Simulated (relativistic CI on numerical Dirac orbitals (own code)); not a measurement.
Level scheme of At35+

Method of calculation: Dirac-Coulomb-Breit CI, KLI orbitals optimised for each configuration, model QED (radiative potential, 1s self-energy scaled to tabulated hydrogen-like ionisation energies), unscaled Slater integrals (own radial code, finite nucleus).

Configurations in the expansion (outside the closed core [Ar] 3d10 4p6): 4s2 4d10 4f4, 4s2 4d10 4f3 5s, 4s2 4d10 4f3 5p, 4s2 4d10 4f2 5s2, 4s2 4d10 4f2 5s 5p, 4s2 4d10 4f3 5d, 4s 4d10 4f5, 4s2 4d10 4f2 5p2, 4s2 4d10 4f2 5s 5d, 4s2 4d9 4f3 5s2, 4s2 4d10 4f3 5f, 4s2 4d10 4f3 6s, 4s2 4d10 4f3 6p. Levels of other configurations are missing.

The lowest level is 4s2 4d10 4f4 5I_4, with 62 % of that term; Hund's rules for 4s2 4d10 4f4 give 5I with J = 4, in agreement.

```
No.  Configuration  Term   J  E (cm⁻¹)   %  Next component (%)  Landé g
  1   4s2 4d10 4f4    5I   4       0.0  62               29 3H    0.694
  2   4s2 4d10 4f4    5I   5   45493.3  82               15 3H    0.921
  3   4s2 4d10 4f4    3F   2   46939.7  30               20 3D    0.891
  4   4s2 4d10 4f4    5I   6   72726.6  64               25 3K    1.013
  5   4s2 4d10 4f4    3G   4   78195.8  26               22 5I    0.986
  6   4s2 4d10 4f4    5F   1   82237.0  69               27 3D    0.186
  7   4s2 4d10 4f4    3K   7   85803.3  37               31 5I    1.038
  8   4s2 4d10 4f4    5F   3   93396.4  41               35 3G    1.033
  9   4s2 4d10 4f4    3K   8   93982.7  30               20 3M    1.049
 10   4s2 4d10 4f4    5G   2   97379.9  48               17 5F    0.688
 11   4s2 4d10 4f4    5G   3  101802.2  47               20 3F    1.007
 12   4s2 4d10 4f4    5S   2  105730.5  37               30 3P    1.487
 13   4s2 4d10 4f4    3G   5  119235.9  30               16 3H    1.126
 14   4s2 4d10 4f4    3K   6  121989.0  59               30 5I    0.938
 15   4s2 4d10 4f4    3P   0  126209.6  50               44 5D         
 16   4s2 4d10 4f4    5I   7  132343.1  49               45 3L    1.026
 17   4s2 4d10 4f4    5F   4  134242.2  54               13 5G    1.214
 18   4s2 4d10 4f4    5I   8  141662.8  41               40 3M    1.069
 19   4s2 4d10 4f4    5G   4  153597.2  51               26 3H    1.012
 20   4s2 4d10 4f4    5F   2  156988.5  43               28 1D    1.086
 21   4s2 4d10 4f4    3G   3  158751.9  47               25 5G    0.923
 22   4s2 4d10 4f4    5G   5  162335.0  28               20 3H    1.133
 23   4s2 4d10 4f4    5D   1  164097.5  75               22 3P    1.468
 24   4s2 4d10 4f4    3F   4  164202.4  30               19 3H    1.134
 25   4s2 4d10 4f4    5F   5  164307.0  40               36 3I    1.112
 26   4s2 4d10 4f4    3F   2  165161.8  31               28 5S    1.202
 27   4s2 4d10 4f4    3P   1  166789.6  64               19 5F    1.044
 28   4s2 4d10 4f4    3M   9  171616.5  68               32 3L    1.039
 29   4s2 4d10 4f4    3L   8  171845.9  66               31 1L    1.007
 30   4s2 4d10 4f4    5G   6  172819.5  39               35 3H    1.171
 31   4s2 4d10 4f4    3D   3  173734.3  32               27 3F    1.245
 32   4s2 4d10 4f4    3H   5  179491.0  47               34 5G    1.095
 33   4s2 4d10 4f4    3P   0  179988.6  91                9 5D         
 34   4s2 4d10 4f4    3F   4  180546.1  49               18 1G    1.152
 35   4s2 4d10 4f4    3I   6  184906.5  58               32 3H    1.050
 36   4s2 4d10 4f4    3F   2  184913.3  40               25 5G    0.751
 37   4s2 4d10 4f4    5D   2  191706.2  60               11 3F    1.344
 38   4s2 4d10 4f4    3I   7  193927.9  53               24 1K    1.064
 39   4s2 4d10 4f4    3K   7  198508.9  64               15 5I    1.018
 40   4s2 4d10 4f4    3M  10  202818.0  69               31 1N    1.064
 41   4s2 4d10 4f4    3H   6  203008.7  51               27 1I    1.089
 42   4s2 4d10 4f4    3F   3  205758.4  31               25 3D    1.187
 43   4s2 4d10 4f4    5I   8  205842.0  34               29 3M    1.068
 44   4s2 4d10 4f4    3G   4  210450.0  33               24 3H    1.074
 45   4s2 4d10 4f4    3K   6  215763.6  44               33 5G    1.048
 46   4s2 4d10 4f4    3H   4  219910.8  41               21 5D    1.071
 47   4s2 4d10 4f4    3F   3  222915.3  52               24 3G    1.045
 48   4s2 4d10 4f4    3H   5  223128.8  60               20 3G    1.073
 49   4s2 4d10 4f4    3G   4  223618.7  30               29 3H    0.992
 50   4s2 4d10 4f4    3I   5  227414.4  32               28 1H    1.046
 51   4s2 4d10 4f4    3F   2  234212.3  41               23 3P    1.110
 52   4s2 4d10 4f4    3L   9  235411.2  68               32 3M    1.074
 53   4s2 4d10 4f4    3D   1  237161.6  54               34 3P    0.786
 54   4s2 4d10 4f4    3G   3  239624.8  40               26 5D    1.046
 55   4s2 4d10 4f4    3F   3  241304.8  50               31 3D    1.140
 56   4s2 4d10 4f4    1L   8  244454.9  51               48 3K    1.055
 57   4s2 4d10 4f4    3H   6  245009.4  48               24 3I    1.071
 58   4s2 4d10 4f4    3F   2  247061.0  49               21 1D    0.991
 59   4s2 4d10 4f4    3G   4  247412.3  58               17 3H    1.016
 60   4s2 4d10 4f4    5D   0  248680.5  44               36 3P         
 61   4s2 4d10 4f4    3K   7  250904.2  70               29 3I    1.048
 62   4s2 4d10 4f4    3H   5  253946.1  45               31 3G    1.050
 63   4s2 4d10 4f4    1G   4  255511.2  41               25 3F    1.042
 64   4s2 4d10 4f4    3G   5  256339.3  34               28 3I    1.064
 65   4s2 4d10 4f4    1K   7  263444.0  54               40 3I    1.048
 66   4s2 4d10 4f4    3H   6  263817.7  39               31 1I    1.068
 67   4s2 4d10 4f4    3F   3  269521.8  55               21 3D    1.121
 68   4s2 4d10 4f4    1D   2  270191.6  49               17 3D    1.033
 69   4s2 4d10 4f4    1N  10  271385.7  69               31 3M    1.027
 70   4s2 4d10 4f4    3F   4  276459.2  39               18 3H    1.149
```

Energies count from the lowest computed level.

The mean weight of the leading LS term, summed over parents, in these 70 levels is 49 %, and that of the leading jj configuration (from the same eigenvectors) 74 %, so jj coupling describes them better and the LS labels are nominal.

At this charge energies of transitions that change n are usually good to better than 1 %, and those within a shell (Δn = 0) to a few per cent. Terms inside the open d or f shell come out 10 to 20 % too wide with unscaled integrals.

LS names give the leading component of a level, which can be under half, so a name can repeat, a term be missing and a line seem to break the LS rules.

Cost: the calculation behind this took 1.5 s on one thread (processor not recorded).
